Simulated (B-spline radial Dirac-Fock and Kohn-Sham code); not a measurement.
# EELS cross sections of the Hs O1 (5s) edge

System: the Hs atom, configuration [Rn] 5f14 6d6 7s2 (predicted ground configuration). Model: the first Born approximation with generalised oscillator strengths from a Dirac-Hartree-Slater potential (longitudinal and transverse terms; continuum final states only, so no white lines or fine structure). Program: a radial B-spline solver. The edge is taken at 650.6 eV (orbital energy of the model).

Partial cross sections σ(β, Δ) in barn, integrated over a window Δ above the edge and up to the collection semi-angle β, for parallel illumination:

```csv
E₀ (kV),β (mrad),Δ = 25 eV,Δ = 50 eV,Δ = 100 eV,Δ = 200 eV,Δ = 300 eV
60,10,23.3,43.1,75.5,121,151
60,20,?,?,?,?,?
60,50,105,198,355,578,721
80,50,101,192,348,570,709
100,100,151,307,620,1160,1500
120,5,12.9,23.9,41.9,67.2,83.5
120,10,24.9,46.4,82.2,134,170
120,20,41.8,78.2,139,228,290
120,50,96.5,187,346,578,718
200,5,15.0,27.9,49.3,80.3,101
200,10,25.0,46.6,83.0,137,174
200,20,40.4,75.9,135,222,282
200,100,99.3,202,412,791,1040
300,10,25.4,47.6,84.9,140,179
```

Problem. Give the row for 60 kV and 20 mrad.

Solution. 45.7 b for 25 eV, 85.1 b for 50 eV, 151 b for 100 eV, 245 b for 200 eV, 309 b for 300 eV.

Values without a named source are computed, but for edge energies of neutral atoms, which are taken from tables.
